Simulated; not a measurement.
Removal energies from the dubnium ion Db16+, [Hg] 5f(5/2: 6, 7/2: 1) 6p(1/2: 2, 3/2: 0), by Delta-SCF beside the eigenvalue of the level emptied. Calculated with a radial shooting solver on a logarithmic mesh with Libxc functionals: Dirac Kohn-Sham, PBE, spin-unpolarised, spherical densities, finite nucleus; Fermi nuclear charge, rms radius of each element as measured or else 0.836 A^(1/3) + 0.57 fm. Sub-shells are occupied by j as written (lower j first in brackets).

removed from,final configuration,Delta-SCF (eV),-eigenvalue (eV)
5f7/2,"[Hg] 5f(5/2: 6, 7/2: 0) 6p(1/2: 2, 3/2: 0)",336.46,322.41
6p1/2,"[Hg] 5f(5/2: 6, 7/2: 1) 6p(1/2: 1, 3/2: 0)",340.11,329.25
5f5/2,"[Hg] 5f(5/2: 5, 7/2: 1) 6p(1/2: 2, 3/2: 0)",341.25,327.04
6s1/2,"[Xe] 4f14 5d10 5f(5/2: 6, 7/2: 1) 6s1 6p(1/2: 2, 3/2: 0)",375.56,364.22

Cost: 5 timed runs behind this took 0.2 to 0.26 s of wall time each (median 0.2 s), on one thread (processor not recorded).
